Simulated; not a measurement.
Values are calculated unless marked as measured or tabulated.
Polarisability of the mendelevium ion Md3+, [Rn] 5f12, at imaginary frequency. Level of theory: scalar-relativistic Kohn-Sham, PBE, spin-polarised, spherical densities, finite nucleus; open shells are filled with parallel spins first (spin-orbit coupling, left out, can overturn this in heavy ions); Fermi nuclear charge, rms radius 5.89 fm (estimated from 0.836 A^(1/3) + 0.57 fm) (a radial shooting solver on a logarithmic mesh with Libxc functionals). Response by self-consistent Sternheimer equations with the Hartree and adiabatic LDA kernel, the relativistic mass of each level held fixed and spin-orbit coupling left out.

w (hartree),alpha1(iw) (bohr^3)
0.00266,6.566
0.0143,6.564
0.0360,6.556
0.0697,6.531
0.118,6.469
0.186,6.339
0.280,6.100
0.413,5.708
0.605,5.130
0.892,4.339
1.35,3.342
2.12,2.243
3.59,1.241
6.94,0.5032
17.5,0.1156

Static values: alpha1 = 6.566 bohr^3 (0.9729 angstrom^3; uncoupled 14.40). C6 = 45.78, triple-dipole C9 = 204.2 atomic units. One-pole (London) frequency 4 C6 / (3 alpha1^2) = 1.416 hartree, against 1.292 for minus the highest occupied eigenvalue.

Cost: the run behind this took 2.5 s of wall time on one thread (processor not recorded).
